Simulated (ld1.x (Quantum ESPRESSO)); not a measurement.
**ytterbium (Yb): TM pseudisation with PBEsol, scalar-relativistic reference atom.**

ytterbium (Yb), norm-conserving Troullier–Martins (Kleinman–Bylander form), made with ld1.x (Quantum ESPRESSO) 7.5 (PBEsol, scalar-relativistic). Core [Kr] 4d10, reference 4f14 5s2 5p6 5d1 6s1 6p0. Waves: 5s (bound): rc 2.10 bohr; 5p (bound): rc 0.65 bohr; 5d (bound): rc 2.95 bohr; 4f (bound): rc 1.00 bohr. Local part: all-electron potential smoothed inside 2.35 bohr (lloc = -2). Core correction: none.

Occupied shells without a wave of their own: 6s. They enter only through the test configuration that unscreens the potential.

All-electron outer shells of the reference configuration (PBEsol, scalar-relativistic, ld1.x):

| shell | level (eV) | outermost node (bohr) | outermost maximum (bohr) |
| --- | --- | --- | --- |
| 4p | -337.69 | 0.26 | 0.48 |
| 4d | -177.57 | 0.24 | 0.49 |
| 5s | -54.65 | 0.58 | 1.07 |
| 5p | -27.19 | 0.62 | 1.24 |
| 6s | -3.98 | 1.47 | 3.28 |
| 4f | -2.80 | – | 0.49 |
| 6p | -1.24 | 1.82 | 4.78 |
| 5d | -0.70 | 0.70 | 2.17 |

Question: Does the generator finish with these settings?

Answer: No. ld1.x (Quantum ESPRESSO) 7.5 stopped with "run_pseudo: Errors in PS-KS equation": the pseudo-atom solver did not find the valence states with the expected number of nodes, which is the usual sign of a ghost state. Before that it printed "Warning: n=2, l=1 expected 0 nodes, found 4".

The calculation behind this lasted 1.6 s of wall time on one thread (processor not recorded).
